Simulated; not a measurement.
Values are calculated unless marked as measured or tabulated.
Species: Pu. Configuration: [Rn] 5f6 7s2 (the NIST ground configuration).

Level of theory: scalar-relativistic Kohn-Sham, BLYP, spin-unpolarised, spherical densities, point nucleus (a radial shooting solver on a logarithmic mesh with Libxc functionals).

Energy parts (Ry):
total: -59144.7019
kinetic: 70334.1375
electron-nucleus: -150442.0184
Hartree: 21947.4088
exchange-correlation: -984.2299

Orbitals (lengths in bohr, moments of r in powers of bohr; r(90%) holds 90 % of the orbital's charge):
| orbital | occ. | eigenvalue (Ry) | <1/r> | r(90%) |
|---|---|---|---|---|
| 1s | 2 | -8997.733 | 128.1 | 0.0245 |
| 2s | 2 | -1696.144 | 30.17 | 0.0867 |
| 2p | 6 | -1396.940 | 24.83 | 0.0851 |
| 3s | 2 | -431.0970 | 11.09 | 0.210 |
| 3p | 6 | -348.5442 | 9.598 | 0.221 |
| 3d | 10 | -279.6304 | 8.882 | 0.208 |
| 4s | 2 | -111.1150 | 4.845 | 0.442 |
| 4p | 6 | -84.19524 | 4.233 | 0.482 |
| 4d | 10 | -58.03147 | 3.824 | 0.512 |
| 4f | 14 | -30.59329 | 3.483 | 0.526 |
| 5s | 2 | -24.78535 | 2.202 | 0.901 |
| 5p | 6 | -16.37296 | 1.891 | 1.02 |
| 5d | 10 | -7.77022 | 1.572 | 1.23 |
| 6s | 2 | -3.58880 | 0.9324 | 2.01 |
| 6p | 6 | -1.62932 | 0.7256 | 2.59 |
| 7s | 2 | -0.27573 | 0.3032 | 6.10 |
| 5f | 6 | -0.12866 | 0.9595 | 2.42 |

The highest occupied level is 5f at -1.751 eV. The density falls to 0.001 e/bohr^3 at r = 5.22 bohr. For comparison, the ionisation energy in NIST's Atomic Spectra Database is 6.026 eV (measured). In exact Kohn-Sham theory the highest level is minus the ionisation energy, but local and semilocal functionals leave it too shallow, through self-interaction and a potential that decays too fast; potentials with the right tail come closer. Summed over all electrons, <r^2> = 98.36 bohr^2, which gives a Langevin (diamagnetic) susceptibility term of -77.9 x 10^-6 cm^3/mol.

Beside tabulated values, note that spin-unpolarised runs miss the spin-polarisation part of the exchange energy of open shells, and scalar-relativistic runs lack spin-orbit coupling.

Timing: the run behind this took 3.1 s of wall time on one thread (processor not recorded).
